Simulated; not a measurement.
Problem. Successive ionisation energies (eV) of one element, from differences of total energies of ions in their ground configurations, starting at charge 22: 438.83, 668.98, 702.59, 736.58, 770.96, 805.70, 840.81, 876.28, 912.09, 948.23, 984.71, 1145.0, 1183.1, 1221.3, 1259.8, 1298.4, 1337.1, 1444.9, 1483.6, 2031.4, 2108.7, 2187.1. All-electron calculation, non-relativistic Kohn-Sham, LDA (Slater exchange, Perdew-Wang correlation), spin-unpolarised, spherical densities, point nucleus; relativity is left out, which matters for an element this heavy. Program: a radial shooting solver on a logarithmic mesh with Libxc functionals. Which element is it?

Solution. Mendelevium (Z = 101). The first species listed is Md22+ in [Xe] 4f14 5d10 6s1, the last Md43+ in [Kr] 4d10 4f12.

Timing: 23 timed runs behind this needed 0.08 to 0.12 s of wall time each (median 0.1 s), on one thread (processor not recorded).
